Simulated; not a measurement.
Values are calculated unless marked as measured or tabulated.
The fermium ion Fm+, 99 electrons, occupied as [Rn] 5f12 7s1. Level of theory: Dirac Kohn-Sham, PBE, spin-unpolarised, spherical densities, finite nucleus; open shells are shared between the two j in proportion to 2j + 1; Fermi nuclear charge, rms radius 5.89 fm (estimated from 0.836 A^(1/3) + 0.57 fm) (a radial shooting solver on a logarithmic mesh with Libxc functionals).

Radial electron density D(r) = 4 pi r^2 rho(r):

| r (bohr) | D(r) (e/bohr) |
|---|---|
| 0.0009488 | 34.35 |
| 0.001105 | 41.12 |
| 0.001296 | 49.39 |
| 0.001521 | 58.89 |
| 0.001785 | 69.64 |
| 0.002095 | 81.57 |
| 0.002458 | 94.50 |
| 0.002885 | 108.1 |
| 0.003385 | 121.8 |
| 0.003973 | 135.0 |
| 0.004625 | 146.1 |
| 0.005428 | 155.6 |
| 0.006369 | 161.6 |
| 0.007474 | 163.7 |
| 0.008771 | 161.6 |
| 0.01029 | 156.1 |
| 0.01208 | 149.0 |
| 0.01418 | 143.1 |
| 0.01663 | 141.6 |
| 0.01937 | 146.5 |
| 0.02273 | 158.7 |
| 0.02667 | 175.4 |
| 0.0313 | 190.6 |
| 0.03673 | 197.5 |
| 0.0431 | 192.2 |
| 0.05058 | 177.6 |
| 0.05935 | 163.8 |
| 0.06965 | 162.3 |
| 0.08108 | 174.8 |
| 0.09515 | 191.6 |
| 0.1117 | 193.9 |
| 0.131 | 173.0 |
| 0.1538 | 142.6 |
| 0.1805 | 127.2 |
| 0.2118 | 134.9 |
| 0.2485 | 146.3 |
| 0.2916 | 136.4 |
| 0.3395 | 105.8 |
| 0.3984 | 72.11 |
| 0.4675 | 54.83 |
| 0.5487 | 51.75 |
| 0.6439 | 49.75 |
| 0.7556 | 42.44 |
| 0.8867 | 32.64 |
| 1.041 | 24.30 |
| 1.221 | 18.05 |
| 1.422 | 13.14 |
| 1.668 | 8.654 |
| 1.958 | 5.113 |
| 2.297 | 2.755 |
| 2.696 | 1.433 |
| 3.164 | 0.7739 |
| 3.713 | 0.4385 |
| 4.357 | 0.2403 |
| 5.113 | 0.1149 |
| 5.952 | 0.04674 |
| 6.985 | 0.01380 |
| 8.197 | 0.002905 |
| 9.619 | 0.0004144 |

D(r) has 4 maxima, at r = 0.00747, 0.0370, 0.105, 0.255 bohr, and minima at 0.0160, 0.0653, 0.183 bohr, inside which lie 2.12, 10.78, 30.26 electrons.

Timing: the run behind this took 0.18 s (wall time) on one thread (processor not recorded).
